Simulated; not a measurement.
Computed with an electronic-structure code on PBE0-D4/def2-TZVP structures; ΔE is electronic, products minus reactants. CCSD(T)/CBS adds triple-zeta CCSD(T) − MP2 to the extrapolated MP2 energy (def2 sets, frozen cores). This one scheme is used for every species. Functionals use def2-TZVPP. One conformer a species, not always the lowest.

Reaction (ligand exchange at a B–O bond): `CB(O)OCF` + NH₃ → `CB(N)O` + `OCF`

| level | ΔE (eV) |
| --- | --- |
| PBE0-D4 | 0.17 |
| B2PLYP | 0.20 |
| r2SCAN0 | 0.20 |
| MP2/def2-SVP | 0.27 |

**Question.** What does CCSD(T)/CBS give? (Best estimate.)

**Answer.** Computed: +0.22 eV. The listed levels differ from it by -0.05, -0.02, -0.02, 0.05 eV.

Largest T1 diagnostic among the species: 0.012.

At CCSD(T), def2-SVP lies +0.06 eV from the extrapolated value and def2-TZVPP +0.01 eV. The D4 term adds +0.04 eV with B3LYP and +0.02 eV with PBE0; it sums over pairs of atoms, weighted by their polarisabilities, and B3LYP, whose exchange is more repulsive, gets the larger term.

B3LYP here is the variant with VWN-RPA as its local correlation; programs differ in this.

CCSD(T)/CBS has its own doubt, a few kJ/mol and more with outer-core shells, so smaller differences from it don't rank the levels.

Wall times of runs on species here (4 to 12 atoms): PBE0-D4/def2-TZVPP single point (4 runs), 0.46 to 2.5 s each; PBE0-D4/def2-TZVP vibrational analysis (4 runs), 7.5 s to 3.7 min each. They ran on 2 to 4 threads of AMD EPYC 7R13 or Intel Xeon Platinum 8488C (where recorded). Some hosts were shared, and the program was a development build.
